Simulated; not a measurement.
The numbers below are computed, except where a source is named.
All-electron atom: No3+ in [Rn] 5f13. Code: a radial shooting solver on a logarithmic mesh with Libxc functionals. Model: Dirac Kohn-Sham, PBE, spin-unpolarised, spherical densities, point nucleus; open shells are shared between the two j in proportion to 2j + 1.

Unscreened Slater integrals over Kohn-Sham orbitals (hartree). Large and small components are both included.

integral           value
F0(5f7/2,5f7/2)  0.88901
F2(5f7/2,5f7/2)  0.43950
F4(5f7/2,5f7/2)  0.28685
F6(5f7/2,5f7/2)  0.21066
F0(5f7/2,5f5/2)  0.90250
F2(5f7/2,5f5/2)  0.44654
F4(5f7/2,5f5/2)  0.29167
G2(5f7/2,5f5/2)  0.44569
G4(5f7/2,5f5/2)  0.29122
G6(5f7/2,5f5/2)  0.21398
F0(5f7/2,6p3/2)  0.65914
F2(5f7/2,6p3/2)  0.27420
G2(5f7/2,6p3/2)  0.16348
G4(5f7/2,6p3/2)  0.12250
F0(5f7/2,6p1/2)  0.75107
G4(5f7/2,6p1/2)  0.18091
F0(5f5/2,5f5/2)  0.91659
F2(5f5/2,5f5/2)  0.45433
F4(5f5/2,5f5/2)  0.29710
F0(5f5/2,6p3/2)  0.66397
F2(5f5/2,6p3/2)  0.27052
G2(5f5/2,6p3/2)  0.15454
G4(5f5/2,6p3/2)  0.11683
F0(5f5/2,6p1/2)  0.75839
G2(5f5/2,6p1/2)  0.24053
F0(6p3/2,6p3/2)  0.57032
F2(6p3/2,6p3/2)  0.31235
F0(6p3/2,6p1/2)  0.61622
G2(6p3/2,6p1/2)  0.30453
F0(6p1/2,6p1/2)  0.68165

The calculation behind this took 0.2 s of wall time on one thread of Arm Neoverse V2. The host was shared, so the time is rough.
